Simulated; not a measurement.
A set of 12 reactions (group exchange), with CCSD(T)/CBS values in kJ/mol:

```csv
reaction,ΔE
`C[SiH2]P` + `[CH3][GeH2][C](=O)O` → `[CH3][GeH2][SiH2]P` + `CC(=O)O`,-23.8
`C=C(F)BO` + `CCO` → `C=C(F)C(C)O` + `BO`,42.0
`[NH2][GeH2][CH]=O` + `N[Si](O)(O)O` → `[NH2][GeH2][Si](N)(O)O` + `O=CO`,62.8
`O=C/C=[CH]/[AlH2]` + `C/N=C/O` → `C/N=C(/O)C=O` + `C=[CH][AlH2]`,23.0
`C[SiH2]P` + `[F][GeH3]` → `C[SiH2][GeH2][F]` + PH₃,5.8
`C=C(F)BO` + `FB[SiH3]` → `OBB(F)[SiH3]` + `C=CF`,62.7
`FB[SiH2]S` + `[SiH3]Cl` → `FB[SiH2]Cl` + `[SiH3]S`,1.9
`C[SiH](O)CF` + `O[SiH2]F` → `C[Si@H](O)[Si@H](O)F` + `CF`,4.7
`BC#CBO` + `BC[SiH3]` → `BC(B)[SiH3]` + `C#CBO`,22.4
`OC(O)(O)[SiH3]` + `C#CNC` → `C#CN[SiH3]` + `CC(O)(O)O`,-129.9
`N[SiH2]I` + `CCN` → `NCC[SiH2]N` + HI,106.9
`C=NB(C)F` + `F[CH]1[NH][AlH]1` → `C[C]1(F)[NH][AlH]1` + `C=NBF`,27.8
```

Computed with an electronic-structure code on PBE0-D4/def2-TZVP structures; ΔE is electronic, products minus reactants. CCSD(T)/CBS adds triple-zeta CCSD(T) − MP2 to the extrapolated MP2 energy (def2 sets, frozen cores). This one scheme is used for every species. Double bonds are as drawn, so ΔE can hold a change between cis and trans. DFT in def2-TZVPP. B3LYP here is the variant with VWN-RPA as its local correlation; programs differ in this. Elements past krypton have def2 core potentials. For Ge, I outer-core shells are correlated without core-valence functions, which leaves a few kJ/mol of doubt a bond. Scalar relativity is left out up to krypton. One conformer a species, not always the lowest.

(1) Give the mean, mean absolute and largest difference (level minus CCSD(T)/CBS, kJ/mol) for: ωB97X-V, ωB97M-V, B2PLYP, PBE, r2SCAN, PBE0, B3LYP, HF/def2-TZVPP, MP2/def2-TZVPP, SCS-MP2/def2-TZVPP, CCSD/def2-TZVPP, CCSD(T)/def2-TZVPP, HF/CBS(def2), CCSD/CBS(def2). (Estimate.)

The largest T1 diagnostic in the set is 0.016, for `BC#CBO` (customary mark 0.02).

CCSD(T)/CBS is a level of theory with its own doubt, and the functionals carry their triple-zeta basis error, so these figures describe this set and don't rank the functionals.

## Answers

(1) Computed: 
```
             level  mean  mean absolute  largest
           ωB97X-V  -1.1            3.1    -12.1
           ωB97M-V   0.3            2.7     -6.4
            B2PLYP   2.4            3.2     14.2
               PBE  -0.4            8.7    -30.6
            r2SCAN   0.8            4.2    -15.3
              PBE0  -0.6            6.4    -21.2
             B3LYP   3.3            5.7     23.4
     HF/def2-TZVPP   4.9            7.5     28.6
    MP2/def2-TZVPP   0.4            2.9     -5.5
SCS-MP2/def2-TZVPP   1.1            2.6      5.6
   CCSD/def2-TZVPP  -0.2            2.2     -7.1
CCSD(T)/def2-TZVPP  -0.7            1.4     -7.6
      HF/CBS(def2)   5.3            8.0     28.2
    CCSD/CBS(def2)   0.5            1.5      4.4
```

Wall-clock times of runs on species here (2 to 15 atoms): PBE0-D4/def2-TZVPP single point (46 runs), 0.35 to 23 s each on 2 to 4 threads, plus one NVIDIA H100 GPU for one of the runs; wB97X-V/def2-TZVPP single point (46 runs), 0.9 to 44 s each on 2 to 4 threads, plus one NVIDIA H100 GPU for one of the runs; B97M-V/def2-TZVPP single point (35 runs), 0.9 to 16 s each on 2 to 4 threads; PBE0-D4/def2-TZVP relaxation (46 runs), 2 s to 2 min each on 2 to 4 threads, plus one NVIDIA H100 GPU for 2 of the runs; CCSD(T)/def2-TZVPP single point (46 runs), 0.8 s to 18 min each on 2 to 4 threads, plus one NVIDIA H100 GPU for 2 of the runs; PBE0-D4/def2-TZVP vibrational analysis (35 runs), 3.6 s to 2.9 min each on 2 to 4 threads, plus one NVIDIA H100 GPU for one of the runs. They ran on various AMD EPYC, Arm Neoverse and Intel Xeon processors (where recorded). Some hosts and some GPUs were shared, and the program was a development build.
